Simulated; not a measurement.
Reaction (substitution at a C–C bond): `CC(=N)C[SiH3]` + `[CH3][Mg][OH]` → `C[O][Mg][CH3]` + `N=CC[SiH3]`

Isolated molecules relaxed with PBE0-D4/def2-TZVP; ΔE leaves out vibrations. CCSD(T)/CBS adds triple-zeta CCSD(T) − MP2 to the extrapolated MP2 energy (def2 sets, frozen cores). Functionals use def2-TZVPP. For Mg outer-core shells are correlated without core-valence functions, which leaves a few kJ/mol of doubt a bond. Each species was taken in one conformer, which may not be the lowest.

`CC(=N)C[SiH3]`:

```xyz
14

C    -1.728   -0.226    0.166
C    -0.401   -0.771   -0.280
N    -0.213   -1.490   -1.308
C     0.777   -0.402    0.568
Si    1.547    1.233    0.025
H    -2.514   -0.448   -0.557
H    -1.674    0.858    0.308
H    -2.005   -0.658    1.132
H    -1.090   -1.645   -1.805
H     1.547   -1.170    0.472
H     0.496   -0.313    1.622
H     2.096    1.112   -1.348
H     0.524    2.315    0.041
H     2.638    1.606    0.964
```

`[CH3][Mg][OH]`:

Cartesian coordinates in Å:
```
C 1.061 -0.767 -0.349
Mg -0.561 0.407 0.185
O -1.940 1.409 0.641
H 1.393 -1.398 0.481
H 1.916 -0.158 -0.656
H 0.819 -1.431 -1.185
H -2.687 1.938 0.882
```

`C[O][Mg][CH3]`:

Cartesian coordinates in Å:
```
C 0.326 2.296 -1.024
O 0.148 1.051 -0.469
Mg -0.079 -0.550 0.245
C -0.344 -2.427 1.082
H 0.486 3.068 -0.256
H 1.198 2.326 -1.694
H -0.546 2.610 -1.617
H -0.205 -2.407 2.167
H 0.367 -3.153 0.676
H -1.349 -2.815 0.890
```

`N=CC[SiH3]`:

```xyz
11

N     0.098    0.045    2.281
C     0.626   -0.259    1.173
C    -0.049   -0.725   -0.072
Si   -0.208    0.675   -1.332
H    -0.915   -0.095    2.252
H     1.713   -0.140    1.098
H     0.532   -1.524   -0.545
H    -1.049   -1.112    0.145
H    -0.781    0.145   -2.597
H    -1.098    1.734   -0.792
H     1.131    1.256   -1.611
```

```json
{"level": "PBE-D4", "ΔE (kJ/mol)": "78.1", "difference from CCSD(T)/CBS": "-5.2"}
{"level": "PBE0-D4", "ΔE (kJ/mol)": "81.0", "difference from CCSD(T)/CBS": "-2.3"}
{"level": "ωB97M-V", "ΔE (kJ/mol)": "82.3", "difference from CCSD(T)/CBS": "-1.0"}
{"level": "B2PLYP", "ΔE (kJ/mol)": "76.0", "difference from CCSD(T)/CBS": "-7.3"}
{"level": "PBE", "ΔE (kJ/mol)": "73.8", "difference from CCSD(T)/CBS": "-9.5"}
{"level": "r2SCAN", "ΔE (kJ/mol)": "79.7", "difference from CCSD(T)/CBS": "-3.6"}
{"level": "PBE0", "ΔE (kJ/mol)": "77.1", "difference from CCSD(T)/CBS": "-6.2"}
{"level": "HF/def2-TZVPP", "ΔE (kJ/mol)": "66.3", "difference from CCSD(T)/CBS": "-17.0"}
{"level": "SCS-MP2/def2-TZVPP", "ΔE (kJ/mol)": "81.0", "difference from CCSD(T)/CBS": "-2.3"}
{"level": "CCSD(T)/def2-TZVPP", "ΔE (kJ/mol)": "80.8", "difference from CCSD(T)/CBS": "-2.5"}
{"level": "HF/def2-QZVPP", "ΔE (kJ/mol)": "65.7", "difference from CCSD(T)/CBS": "-17.6"}
{"level": "MP2/def2-QZVPP", "ΔE (kJ/mol)": "90.4", "difference from CCSD(T)/CBS": "7.1"}
{"level": "SCS-MP2/def2-QZVPP", "ΔE (kJ/mol)": "82.3", "difference from CCSD(T)/CBS": "-1.0"}
{"level": "HF/CBS(def2)", "ΔE (kJ/mol)": "65.6", "difference from CCSD(T)/CBS": "-17.7"}
{"level": "MP2/CBS(def2)", "ΔE (kJ/mol)": "91.7", "difference from CCSD(T)/CBS": "8.4"}
{"level": "CCSD/CBS(def2)", "ΔE (kJ/mol)": "81.7", "difference from CCSD(T)/CBS": "-1.6"}
{"level": "CCSD(T)/CBS", "ΔE (kJ/mol)": "83.3", "difference from CCSD(T)/CBS": "0"}
```

Largest T1 diagnostic among the species: 0.012.

The D4 term adds +6.8 kJ/mol with B3LYP and +3.8 kJ/mol with PBE0; it sums over pairs of atoms, weighted by their polarisabilities, and B3LYP, whose exchange is more repulsive, gets the larger term. In def2-TZVPP, CCSD(T) changes the Hartree–Fock value by +14.5 kJ/mol (the triples alone add +1.6 kJ/mol) and MP2 changes it by +22.9 kJ/mol. From PBE to PBE0 (25 % exact exchange), in def2-TZVPP and without D4, ΔE moves by +3.4 kJ/mol.

B3LYP here is the variant with VWN-RPA as its local correlation; programs differ in this.

CCSD(T)/CBS has its own doubt, a few kJ/mol and more with outer-core shells, so smaller differences from it don't rank the levels.

Wall times of runs on species here (7 to 14 atoms): PBE-D4/def2-TZVPP single point (4 runs), 0.65 to 3.8 s each; PBE0-D4/def2-TZVPP single point (4 runs), 0.7 to 5.5 s each; wB97M-V/def2-TZVPP single point (4 runs), 2.8 to 18 s each; MP2/def2-QZVPP single point (4 runs), 3.4 to 54 s each; PBE0-D4/def2-TZVP vibrational analysis (3 runs), 21 s to 2.5 min each; CCSD(T)/def2-TZVPP single point (4 runs), 12 s to 5.6 min each. They ran on 2 to 4 threads of Arm Neoverse V1 or Arm Neoverse V2 (where recorded). Some hosts were shared with other jobs. The program was a development build.
